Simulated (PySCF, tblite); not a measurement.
Fluoroiodoacetonitrile, C2HFIN.
SMILES with atom numbers: `[N:1]#[C:2][C@H:3]([F:4])[I:5]` (hydrogens: H6 on C3)

Theory: PBE0-D3(BJ)/def2-SVP geometry optimisation, gas phase, def2 core potentials past Kr in PySCF 2.14.0.

(1) List the bond lengths and angles at this level.

## Answers

(1) 
```
 bond  length (Å)   order
N1≡C2       1.157  triple
C2–C3       1.457  single
C3–F4       1.343  single
C3–I5       2.173  single
C3–H6       1.100  single
```

Orders are formal, as drawn. A selection of angles:
```
   angle  degrees
N1–C2–C3    178.6
C2–C3–F4    111.2
C2–C3–I5    109.5
C2–C3–H6    110.5
F4–C3–I5    110.2
F4–C3–H6    110.3
I5–C3–H6    105.0
```

Point group: C1 (no symmetry element, even within 0.4 Å). Not checked by PBE0-D3(BJ)/def2-SVP frequencies.


Species: 1,1-dichloroethane, C2H4Cl2.
Bonds: C1–C2, C2–Cl3, C2–Cl4. Hydrogens: H5, H6, H7 on C1; H8 on C2.

Computed geometry: GFN2-xTB, gas phase.

Problem. What internal coordinates does the optimisation give?

Solution. 
| bond | length (bohr) |
| --- | --- |
| C1–C2 | 2.855 |
| C2–Cl3, C2–Cl4 | 3.369 |
| C1–H5, C1–H6, C1–H7 | 2.055 |
| C2–H8 | 2.063 |

Bonds in one row agree within 0.02 bohr and their mean is given. A selection of angles:
| angle | degrees |
| --- | --- |
| C2–C1–H5 | 109.6 |
| H5–C1–H6 | 109.2 |
| C1–C2–Cl3 | 110.5 |
| C1–C2–H8 | 112.7 |
| Cl3–C2–Cl4 | 109.0 |
| Cl3–C2–H8 | 106.9 |

Point group: Cs (every atom within 0.08 Å of its image). Its GFN2-xTB frequencies are all real (lowest 219 cm⁻¹).

Of two of the runs behind this (PySCF; inputs of 6 to 8 atoms), the shorter needed 5.7 s of wall time and the longer 50 s, on one thread of Arm Neoverse N1 (where recorded). Of these: PBE0-D3(BJ)/def2-SVP geometry optimisation, 50 s. Some hosts were shared with other jobs, which can slow a run.
